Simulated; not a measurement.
All-electron atom: Ga+ in [Ar] 3d10 4s2. All-electron calculation, scalar-relativistic Kohn-Sham, PBE, spin-unpolarised, spherical densities, finite nucleus; Fermi nuclear charge, rms radius 3.9973 fm. Program: a radial shooting solver on a logarithmic mesh with Libxc functionals.

Local quantities along the radius. ELF = 1/(1 + alpha^2) is the electron localisation function; alpha = (tau - tau_W)/tau_unif compares the Pauli kinetic energy density with that of the uniform gas; -r V(r) is the screened charge that the Kohn-Sham potential presents (atomic units). tau is taken from the large components.

| r (bohr) | ELF | alpha | -r V(r) |
|---|---|---|---|
| 0.003178 | 1.000 | 0.01885 | 30.64 |
| 0.004138 | 1.000 | 0.02008 | 30.52 |
| 0.005388 | 1.000 | 0.02206 | 30.36 |
| 0.007073 | 0.999 | 0.02527 | 30.15 |
| 0.00921 | 0.999 | 0.03022 | 29.89 |
| 0.01209 | 0.999 | 0.03864 | 29.53 |
| 0.01574 | 0.997 | 0.05292 | 29.09 |
| 0.02066 | 0.994 | 0.08082 | 28.52 |
| 0.0269 | 0.982 | 0.1372 | 27.82 |
| 0.03503 | 0.934 | 0.2654 | 26.96 |
| 0.04598 | 0.746 | 0.5836 | 25.89 |
| 0.05987 | 0.416 | 1.185 | 24.64 |
| 0.07859 | 0.289 | 1.568 | 23.12 |
| 0.1023 | 0.460 | 1.083 | 21.48 |
| 0.1343 | 0.729 | 0.6102 | 19.57 |
| 0.1749 | 0.802 | 0.4976 | 17.50 |
| 0.2278 | 0.624 | 0.7765 | 15.27 |
| 0.2989 | 0.246 | 1.750 | 12.83 |
| 0.3893 | 0.337 | 1.401 | 10.50 |
| 0.5109 | 0.693 | 0.6656 | 8.163 |
| 0.6653 | 0.770 | 0.5459 | 6.077 |
| 0.8733 | 0.651 | 0.7325 | 4.386 |
| 1.137 | 0.371 | 1.302 | 3.240 |
| 1.481 | 0.206 | 1.961 | 2.500 |
| 1.944 | 0.300 | 1.528 | 2.057 |
| 2.531 | 0.580 | 0.8508 | 1.772 |
| 3.322 | 0.778 | 0.5336 | 1.537 |
| 4.325 | 0.827 | 0.4570 | 1.420 |
| 5.677 | 0.742 | 0.5896 | 1.250 |
| 7.393 | 0.391 | 1.249 | 1.096 |

On this mesh the ELF has minima near r = 0.079, 0.34, 1.5 bohr, which separate the shells, and maxima near 0.17 (0.80), 0.67 (0.77), 4.3 (0.83).

The calculation behind this took 0.08 s on one thread (processor not recorded).
